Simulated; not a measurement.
Reactions of `O[SiH]1BO1`.

Computed with an electronic-structure code on PBE0-D4/def2-TZVP structures; ΔE is electronic, products minus reactants. CCSD(T)/CBS adds triple-zeta CCSD(T) − MP2 to the extrapolated MP2 energy (def2 sets, frozen cores). This one scheme is used for every species. For Ge outer-core shells are correlated without core-valence functions, which leaves a few kJ/mol of doubt a bond. Scalar relativity is left out up to krypton. Each species was taken in one conformer, which may not be the lowest.

| reaction | HF/CBS(def2) (kJ/mol) | CCSD(T)/CBS(def2) (kJ/mol) |
| --- | --- | --- |
| `O[SiH]1BO1` + `CCCCCCCC` → `B1O[SiH2]1` + `CCCCCCCCO` | 190 | 188 |
| `O[SiH]1BO1` + `O[SiH]([SiH3])[GeH3]` → `[GeH3][SiH]1BO1` + `O[SiH](O)[SiH3]` | -11 | -12 |
| `O[SiH]1BO1` + CH₃OH → `OC[SiH]1BO1` + H₂O | 139 | 112 |
| `O[SiH]1BO1` + `BC(C)(C)C` → `B[SiH]1BO1` + tert-butanol | 165 | 156 |
| `O[SiH]1BO1` + `[SiH3][CH]1[S][GeH2]1` → `[SiH3][SiH]1BO1` + `O[CH]1[S][GeH2]1` | 219 | 207 |
| `O[SiH]1BO1` + `F[C@H]1S[Si@@H]1F` → `F[SiH]1BO1` + `O[Si@H]1S[C@H]1F` | -9 | -9 |
| `O[SiH]1BO1` + `O=C(S)O[SiH3]` → `S[SiH]1BO1` + `O=C(O)O[SiH3]` | -1 | 11 |

Largest T1 diagnostic: 0.021, for `B[SiH]1BO1`.

Wall times of runs on species here: PBE0-D4/def2-TZVP vibrational analysis (15 runs), 0.8 s to 4.4 min each. They ran on 2 to 4 threads of various AMD EPYC, Arm Neoverse and Intel Xeon processors (where recorded), plus one NVIDIA H100 GPU for one of the runs. Some shared hosts and GPUs; development build.
